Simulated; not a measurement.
`FCCCCl` + `[SiH3][GeH3]` → `ClC[SiH2][GeH3]` + `CCF`  (formal exchange of groups at a C–C bond)

Isolated molecules relaxed with PBE0-D4/def2-TZVP; ΔE leaves out vibrations. CCSD(T)/CBS adds triple-zeta CCSD(T) − MP2 to the extrapolated MP2 energy (def2 sets, frozen cores). DFT in def2-TZVPP. For Ge outer-core shells are correlated without core-valence functions, which leaves a few kJ/mol of doubt a bond. Scalar relativity is left out up to krypton. Each species was taken in one conformer, which may not be the lowest.

```tsv
level	ΔE (kJ/mol)
PBE-D4	-23.1
ωB97X-V	-18.8
HF/def2-TZVPP	-15.9
MP2/def2-TZVPP	-21.6
SCS-MP2/def2-TZVPP	-20.0
HF/def2-QZVPP	-16.1
MP2/def2-QZVPP	-23.2
HF/CBS(def2)	-16.2
```

(1) What does CCSD(T)/CBS give? (An estimate is asked.)

Largest T1 diagnostic among the species: 0.012.

## Answers

(1) The calculation gave: -21.7 kJ/mol. The listed levels differ from it by -1.4, 2.9, 5.8, 0.1, 1.7, 5.6, -1.5, 5.5 kJ/mol.

In def2-TZVPP, CCSD(T) changes the Hartree–Fock value by −3.2 kJ/mol (the triples alone add −0.5 kJ/mol) and MP2 changes it by −5.7 kJ/mol.

CCSD(T)/CBS has its own doubt, a few kJ/mol and more with outer-core shells, so smaller differences from it don't rank the levels.

Wall times of runs on species here (8 to 11 atoms): PBE-D4/def2-TZVPP single point (4 runs), 0.8 to 2.9 s each; CCSD(T)/def2-TZVPP single point (4 runs), 9.5 s to 3.8 min each. They ran on 2 to 4 threads of Arm Neoverse V1 or Arm Neoverse V2 (where recorded). Some hosts were shared, so the times are rough. The program was a development build.
